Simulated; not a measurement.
Consider the ligand exchange at the Si–O bond: `OC(F)O[SiH3]` + `O[Si]1(O)CO1` → `O[Si]1(O[SiH3])CO1` + `OC(O)F`.

Isolated molecules relaxed with PBE0-D4/def2-TZVP; ΔE leaves out vibrations. CBS: MP2 limit from def2 TZ/QZ plus the TZ coupled-cluster correction, frozen cores. DFT in def2-TZVPP. B3LYP here is the variant with VWN-RPA as its local correlation; programs differ in this. One conformer a species, not always the lowest.

```
             level  ΔE (kJ/mol)  difference from CCSD(T)/CBS
            PBE-D4        -10.3                          3.8
         r2SCAN-D4        -11.4                          2.7
           PBE0-D4        -13.6                          0.5
          B3LYP-D4        -14.4                         -0.3
           ωB97X-V        -12.3                          1.8
           ωB97M-V        -11.9                          2.2
            B2PLYP        -12.8                          1.3
               PBE         -9.0                          5.1
            r2SCAN        -10.8                          3.3
              PBE0        -12.3                          1.8
             B3LYP        -12.4                          1.7
     HF/def2-TZVPP        -20.5                         -6.4
    MP2/def2-TZVPP        -13.2                          0.9
SCS-MP2/def2-TZVPP        -14.6                         -0.5
   CCSD/def2-TZVPP        -15.6                         -1.5
CCSD(T)/def2-TZVPP        -14.2                         -0.1
     HF/def2-QZVPP        -21.2                         -7.1
    MP2/def2-QZVPP        -13.3                          0.8
SCS-MP2/def2-QZVPP        -14.8                         -0.7
      HF/CBS(def2)        -21.3                         -7.2
     MP2/CBS(def2)        -13.0                          1.1
    CCSD/CBS(def2)        -15.4                         -1.3
       CCSD(T)/CBS        -14.1                            0
```

Largest T1 diagnostic among the species: 0.012.

In def2-TZVPP, CCSD(T) changes the Hartree–Fock value by +6.2 kJ/mol (the triples alone add +1.3 kJ/mol) and MP2 changes it by +7.3 kJ/mol. From PBE to PBE0 (25 % exact exchange), in def2-TZVPP and without D4, ΔE moves by −3.3 kJ/mol.

CCSD(T)/CBS has its own doubt, a few kJ/mol and more with outer-core shells, so smaller differences from it don't rank the levels.

Wall-clock times of runs on species here (7 to 12 atoms): PBE-D4/def2-TZVPP single point (4 runs), 1.8 to 3.7 s each on 2 to 4 threads, plus one NVIDIA H100 GPU for one of the runs; r2SCAN-D4/def2-TZVPP single point (4 runs), 2.7 to 7.5 s each on 2 to 4 threads, plus one NVIDIA H100 GPU for one of the runs; MP2/def2-QZVPP single point (4 runs), 3.6 to 28 s each on 2 to 4 threads, plus one NVIDIA H100 GPU for one of the runs; PBE0-D4/def2-TZVP vibrational analysis (3 runs), 60 s to 3 min each on 2 to 4 threads. They ran on AMD EPYC 7R13 or Arm Neoverse V1. The hosts and some GPUs were shared, so the times are rough. The program was a development build.
